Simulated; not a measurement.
A set of 12 reactions (ligand exchange), with CCSD(T)/CBS values in kJ/mol:

```tsv
reaction	ΔE
`[CH3][Mo]([NH2])(=[O])=[S]` + HCl → `[NH2][Mo](=[O])(=[S])[Cl]` + CH₄	-137.8
`CNB(F)S` + `BO` → `BOB(F)S` + CH₃NH₂	17.8
`F[SiH](Cl)Cl` + `[SH][GeH3]` → `F[SiH](Cl)[S][GeH3]` + HCl	26.6
`B[SiH2]CB[SiH3]` + `BO` → `BOB[SiH3]` + `B[SiH2]C`	-32.4
`[SH][Sn][Cl]` + `O[SiH3]` → `[SiH3][O][Sn][Cl]` + H₂S	6.7
`N[SiH](F)[CH2][AlH2]` + HCl → `N[SiH](F)Cl` + `[CH3][AlH2]`	-60.5
`BC1[SiH2][Se]1` + `CC(=O)O` → `BOC(C)=O` + `C1[SiH2][Se]1`	-67.0
`N[SiH](N)Cl` + H–F → `N[SiH](N)F` + HCl	-45.5
`O[SiH]1BC1` + HCl → `Cl[SiH]1BC1` + H₂O	-21.2
`C[S][SnH]([Cl])[Cl]` + H₂Se → `[Cl][SnH]([Cl])[SeH]` + CH₃SH	-11.6
`[F][Al]([F])[Cl]` + `N=C=O` → `O=C=[N][Al]([F])[F]` + HCl	17.4
`[SiH3][SiH]1NCN1` + NH₃ → `N[SiH]1NCN1` + SiH₄	-97.0
```

Program: an electronic-structure code. Geometries: PBE0-D4/def2-TZVP. ΔE: electronic, gas phase. CBS: MP2 limit from def2 TZ/QZ plus the TZ coupled-cluster correction, frozen cores. Small cases extrapolate CCSD(T) itself. Functionals use def2-TZVPP. B3LYP here is the variant with VWN-RPA as its local correlation; programs differ in this. def2 core potentials past Kr. For Ge, Mo, Se, Sn outer-core shells are correlated without core-valence functions, which leaves a few kJ/mol of doubt a bond. Scalar relativity is left out up to krypton. One conformer a species, not always the lowest. Close contacts that the SMILES don't draw, and that count in the energies: H···B 1.28 Å in `B[SiH2]CB[SiH3]`; Al···F 2.03 Å in `N[SiH](F)[CH2][AlH2]`.

Task: Give the mean, mean absolute and largest difference (level minus CCSD(T)/CBS, kJ/mol) for: PBE-D4, r2SCAN-D4, PBE0-D4, B3LYP-D4, ωB97X-V, ωB97M-V, PBE, r2SCAN, PBE0, HF/def2-TZVPP, MP2/def2-TZVPP, CCSD(T)/def2-TZVPP, HF/def2-QZVPP, HF/CBS(def2). (An estimate is asked.)

Result: Computed: 
```tsv
level	mean	mean absolute	largest
PBE-D4	8.4	10.7	52.7
r2SCAN-D4	3.1	5.5	28.9
PBE0-D4	6.0	7.4	36.0
B3LYP-D4	-2.1	3.8	-12.2
ωB97X-V	-0.2	2.1	-5.2
ωB97M-V	1.3	2.7	9.4
PBE	6.9	9.3	40.9
r2SCAN	2.8	5.5	26.2
PBE0	4.7	7.0	25.9
HF/def2-TZVPP	-17.2	22.4	-129.2
MP2/def2-TZVPP	-1.1	4.9	-21.6
CCSD(T)/def2-TZVPP	-0.4	2.7	-5.3
HF/def2-QZVPP	-17.8	23.0	-129.9
HF/CBS(def2)	-17.9	23.1	-130.0
```

The largest T1 diagnostic in the set is 0.025, for `[CH3][Mo]([NH2])(=[O])=[S]` (customary mark 0.02).

CCSD(T)/CBS is a level of theory with its own doubt, and the functionals carry their triple-zeta basis error, so these figures describe this set and don't rank the functionals.

Wall times of runs on species here (2 to 15 atoms): PBE-D4/def2-TZVPP single point (42 runs), 0.2 to 4.8 s each on 2 to 4 threads; B97M-V/def2-TZVPP single point (36 runs), 0.45 to 15 s each on 2 to 4 threads; CCSD(T)/def2-QZVPP single point (14 runs), 0.75 s to 6.2 min each on 2 to 4 threads, plus one NVIDIA H100 GPU for one of the runs; PBE0-D4/def2-TZVP vibrational analysis (35 runs), 0.8 s to 3 min each on 2 to 4 threads, plus one NVIDIA H100 GPU for one of the runs. They ran on various AMD EPYC, Arm Neoverse and Intel Xeon processors (where recorded). Some hosts and some GPUs were shared, and the program was a development build.
